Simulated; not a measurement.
Q: The table gives one normalised radial function P(r) = r R(r) of Pu6+ in [Rn] 5f1 6d1 (r in bohr). Calculated with a radial shooting solver on a logarithmic mesh with Libxc functionals: scalar-relativistic Kohn-Sham, PBEsol, spin-polarised, spherical densities, finite nucleus; open shells are filled with parallel spins first (spin-orbit coupling, left out, can overturn this in heavy ions); Fermi nuclear charge, rms radius 5.8948 fm.

r           P
0.001511   0.0053
0.002031   0.0085
0.002731   0.0134
0.003672   0.0212
0.004936   0.0330
0.006637   0.0506
0.008995   0.0763
0.01209    0.1094
0.01626    0.1478
0.02186    0.1826
0.02939    0.1948
0.03951    0.1564
0.05312    0.0446
0.07142   -0.1240
0.09603   -0.2575
0.1301    -0.2064
0.175      0.0734
0.2352     0.3522
0.3163     0.2592
0.4252    -0.2248
0.5717    -0.5517
0.7686    -0.2077
1.033      0.5487
1.389      0.9757
1.883      0.7691
2.532      0.3296
3.404      0.0729
4.576      0.0071
6.153      0.0002

Which n and l does it have? It may be an empty orbital.

A: n = 6, l = 1: the number of nodes gives n - l - 1 = 4, the rise at small r (about r^(l+1), flatter next to the nucleus through relativity) gives l, and the extent must fit the shell. The curve is that of 6p up; the table hardly tells the two spins apart. 6p up: eigenvalue -93.180 eV, 4 radial nodes at r = 0.0578, 0.164, 0.376, 0.837 bohr, <r> = 1.55 bohr, 90 % of the charge inside 2.18 bohr.

Time and hardware: the calculation behind this took 0.34 s on one thread (processor not recorded).
